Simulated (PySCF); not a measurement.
Someone meant to run R2SCAN/def2-SVP (PySCF) on C4H5 (SMILES [CH]=CC=C), doublet, at a GFN2-xTB geometry.

Input for PySCF:
```python
from pyscf import gto, scf, dft

mol = gto.Mole()
mol.atom = '''
    C    -1.45006822   -1.07167082   -0.63158736
    C    -0.25920185   -0.56808578   -0.50436756
    C     0.13180099    0.47529935    0.45030056
    C     1.36582743    0.95156397    0.53475037
    H    -2.41592108   -0.96137587   -0.19544851
    H     0.55153888   -0.91673113   -1.13669287
    H    -0.65429776    0.84357236    1.09483111
    H     2.15903411    0.59378581   -0.10123445
    H     1.62949575    1.71810851    1.24396860
'''
mol.basis = 'def2-svp'
mol.spin = 3
mol.verbose = 4
mol.build()

mf = dft.UKS(mol)
mf.xc = 'r2scan'
mf.kernel()
```

Output, abridged:

```
PySCF version 2.14.0

[INPUT] verbose = 4
[INPUT] num. atoms = 9
[INPUT] num. electrons = 29
[INPUT] charge = 0
[INPUT] spin (= nelec alpha-beta = 2S) = 3
[INPUT] symmetry False subgroup None
[INPUT] Mole.unit = angstrom
[INPUT] Symbol           X                Y                Z      unit          X                Y                Z       unit  Magmom
[INPUT]  1 C     -1.450068220000  -1.071670820000  -0.631587360000 AA   -2.740231797736  -2.025164345488  -1.193527134137 Bohr   0.0
[INPUT]  2 C     -0.259201850000  -0.568085780000  -0.504367560000 AA   -0.489820507481  -1.073526539460  -0.953116554515 Bohr   0.0
[INPUT]  3 C      0.131800990000   0.475299350000   0.450300560000 AA    0.249067774047   0.898185598684   0.850944732138 Bohr   0.0
[INPUT]  4 C      1.365827430000   0.951563970000   0.534750370000 AA    2.581039776119   1.798195293304   1.010531744310 Bohr   0.0
[INPUT]  5 H     -2.415921080000  -0.961375870000  -0.195448510000 AA   -4.565429179763  -1.816737097065  -0.369344155354 Bohr   0.0
[INPUT]  6 H      0.551538880000  -0.916731130000  -1.136692870000 AA    1.042257430249  -1.732370765563  -2.148038212046 Bohr   0.0
[INPUT]  7 H     -0.654297760000   0.843572360000   1.094831110000 AA   -1.236443570316   1.594120726653   2.068930950554 Bohr   0.0
[INPUT]  8 H      2.159034110000   0.593785810000  -0.101234450000 AA    4.079983161494   1.122092557553  -0.191305384871 Bohr   0.0
[INPUT]  9 H      1.629495750000   1.718108510000   1.243968600000 AA    3.079300688643   3.246754536185   2.350759961559 Bohr   0.0

nuclear repulsion = 97.4330059600925
number of shells = 39
number of NR pGTOs = 131
number of NR cGTOs = 81
basis = def2-svp
ecp = {}

******** <class 'pyscf.dft.uks.UKS'> ********
method = UKS
initial guess = minao
damping factor = 0
level_shift factor = 0
DIIS = <class 'pyscf.scf.diis.CDIIS'>
diis_start_cycle = 1
diis_space = 8
diis_damp = 0
SCF conv_tol = 1e-09
SCF conv_tol_grad = None
SCF max_cycles = 50
direct_scf = True
direct_scf_tol = 1e-13
number electrons alpha = 16  beta = 13
XC library pyscf.dft.libxc version 7.1.2
    S. Lehtola, C. Steigemann, M. J. T. Oliveira, and M. A. L. Marques,  SoftwareX 7, 1–5 (2018)
XC functionals = r2scan
    J. W. Furness, A. D. Kaplan, J. Ning, J. P. Perdew, and J. Sun,  J. Phys. Chem. Lett. 11, 8208–8215 (2020)
    J. W. Furness, A. D. Kaplan, J. Ning, J. P. Perdew, and J. Sun,  J. Phys. Chem. Lett. 11, 9248–9248 (2020)
    J. W. Furness, A. D. Kaplan, J. Ning, J. P. Perdew, and J. Sun,  J. Phys. Chem. Lett. 11, 8208–8215 (2020)
    J. W. Furness, A. D. Kaplan, J. Ning, J. P. Perdew, and J. Sun,  J. Phys. Chem. Lett. 11, 9248–9248 (2020)
radial grids:
    Treutler-Ahlrichs [JCP 102, 346 (1995); DOI:10.1063/1.469408] (M4) radial grids

becke partition: Becke, JCP 88, 2547 (1988); DOI:10.1063/1.454033
pruning grids: <function nwchem_prune>
grids dens level: 3
symmetrized grids: False
atomic radii adjust function: <function treutler_atomic_radii_adjust>
small_rho_cutoff = 0
Set gradient conv threshold to 3.16228e-05
tot grids = 105512
init E= -155.319314934955

cycle= 1 E= -154.931464661006  delta_E= 0.388  |g|= 0.237  |ddm|= 2.36

cycle= 2 E= -154.896187815497  delta_E= 0.0353  |g|= 0.337  |ddm|= 0.739

cycle= 3 E= -154.935082386044  delta_E= -0.0389  |g|= 0.228  |ddm|= 0.681

cycle= 4 E= -154.971281222219  delta_E= -0.0362  |g|= 0.0364  |ddm|= 0.339

cycle= 5 E= -154.972037529959  delta_E= -0.000756  |g|= 0.02  |ddm|= 0.0683

cycle= 6 E= -154.972278817375  delta_E= -0.000241  |g|= 0.00423  |ddm|= 0.0235

cycle= 7 E= -154.97229882243  delta_E= -2e-05  |g|= 0.00194  |ddm|= 0.00993

cycle= 8 E= -154.972304255093  delta_E= -5.43e-06  |g|= 0.00119  |ddm|= 0.00563

cycle= 9 E= -154.972307356288  delta_E= -3.1e-06  |g|= 0.000701  |ddm|= 0.00472

cycle= 10 E= -154.972309780682  delta_E= -2.42e-06  |g|= 0.000506  |ddm|= 0.00533

cycle= 11 E= -154.972311513036  delta_E= -1.73e-06  |g|= 0.000131  |ddm|= 0.00795

cycle= 12 E= -154.972311595746  delta_E= -8.27e-08  |g|= 0.000102  |ddm|= 0.00146

cycle= 13 E= -154.972311606012  delta_E= -1.03e-08  |g|= 7.69e-05  |ddm|= 0.00108

cycle= 14 E= -154.972311610727  delta_E= -4.71e-09  |g|= 1.08e-05  |ddm|= 0.000354

cycle= 15 E= -154.972311610821  delta_E= -9.35e-11  |g|= 4.59e-06  |ddm|= 4.33e-05

Extra cycle  E= -154.97231161081  delta_E= 1.02e-11  |g|= 6.53e-06  |ddm|= 1.07e-05
converged SCF energy = -154.97231161081  <S^2> = 3.7648265  2S+1 = 4.0074064
```

Problem. What went wrong, and how is it mended?

Solution. The spin was typed as 3, another state of the same parity. The run ends without an error, but with the wrong result: -154.97231 Eh against -155.08827 Eh for the correct input (72.8 kcal/mol). Signs: electrons (alpha, beta) 16, 13 in place of 15, 14; <S^2> 3.76 in place of 0.78. Mend: spin=1.
```diff
 mol.basis = 'def2-svp'
-mol.spin = 3
+mol.spin = 1
 mol.build()
```
